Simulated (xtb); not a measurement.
ClCu, triplet, geometry from GFN2-xTB of the parent state (such geometries of metal compounds can be far from the true shape) (another spin typed on purpose, not shown lowest).

The xtb input:
```
$ xtb mol.xyz --gfn 0 --chrg 0 --uhf 2 --json

# file mol.xyz
2

Cu    -0.00000000    -0.00000000    -0.75781346
Cl     0.00000000     0.00000000     1.29274060
```

What does this run give for the partial charges in atom order, total energy?


The partial charges in atom order is Cu1 0.30, Cl2 -0.30. The total energy is -8.728763 Ha.
